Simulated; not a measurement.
C2H6BNOS (`CB(O)C(=N)S`), relaxed with RKS PBE-D4/def2-SVP from a rough embedded geometry. The force threshold is 0.03 eV/Å; the program also tests the step.

Total charge 0; spin multiplicity 1.

Start:

```xyz
12

C     0.157    1.659   -0.046
B     0.492    0.097    0.196
O     1.733   -0.252    0.885
C    -0.578   -1.042   -0.220
N    -0.280   -2.262   -0.016
S    -2.020   -0.622   -1.143
H     0.969    2.260    0.318
H    -0.823    1.902    0.392
H     0.108    1.745   -1.173
H     2.401   -0.401    0.222
H     0.592   -2.597    0.502
H    -2.751   -0.487    0.082
```

```csv
step,energy (eV),largest force (eV/Å),largest move (Å)
1,-17199.8587,2.259,0.000
2,-17200.2802,1.531,0.115
3,-17200.4598,0.500,0.093
4,-17200.5471,0.575,0.199
5,-17200.6595,1.828,0.193
6,-17200.7778,2.805,0.193
7,-17201.1264,1.008,0.200
8,-17201.2396,0.477,0.200
9,-17201.2805,0.994,0.195
10,-17201.3208,0.341,0.200
11,-17201.3324,0.432,0.128
12,-17201.3500,0.128,0.098
13,-17201.3533,0.124,0.040
14,-17201.3558,0.031,0.044
15,-17201.3560,0.016,0.009
```

End:

```xyz
12

C     0.114    1.483   -0.030
B     0.451   -0.050    0.138
O     1.683   -0.500    0.519
C    -0.580   -1.254   -0.119
N    -0.273   -2.499   -0.001
S    -2.274   -0.909   -0.605
H     0.958    2.166    0.197
H    -0.736    1.768    0.626
H    -0.219    1.691   -1.071
H     2.320    0.219    0.675
H     0.722   -2.561    0.282
H    -2.166    0.446   -0.612
```

Hardware: 4 threads of an AMD EPYC 7R43 on a shared host. Wall time 20 s, peak host memory 0.2 GiB.
